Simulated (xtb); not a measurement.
Cl$_{2}$Ni, triplet, at a GFN2-xTB geometry (such geometries of metal compounds can be far from the true shape). Base run: GFN1-xTB (xtb).

Input for xtb:
```
$ xtb mol.xyz --gfn 1 --chrg 0 --uhf 2 --json

# file mol.xyz
3

Ni     0.00000000     0.00000000     0.00000000
Cl     0.00000000     0.00000000     1.93482584
Cl    -0.00000000    -0.00000000    -1.93482584
```

The base run was repeated with changes; each row names its change, and settings that it needs were set with it.

```csv
change,ΔE vs base (eV),SCF cycles
base,0.00,10
charge = 0; multiplicity = 7,19.92,18
charge = 1; multiplicity = 4,15.82,18
charge = 0; multiplicity = 1,-0.07,10
charge = 1; multiplicity = 2,15.02,15
charge = -1; multiplicity = 2,-8.57,8
charge = 0; multiplicity = 5,9.59,11
charge = 2; multiplicity = 3,37.55,19
```

All states are at the same geometry, so the differences are vertical. In GFN-xTB differences between charges lack an empirical shift and aren't ionisation energies, and spin states lack spin polarisation.
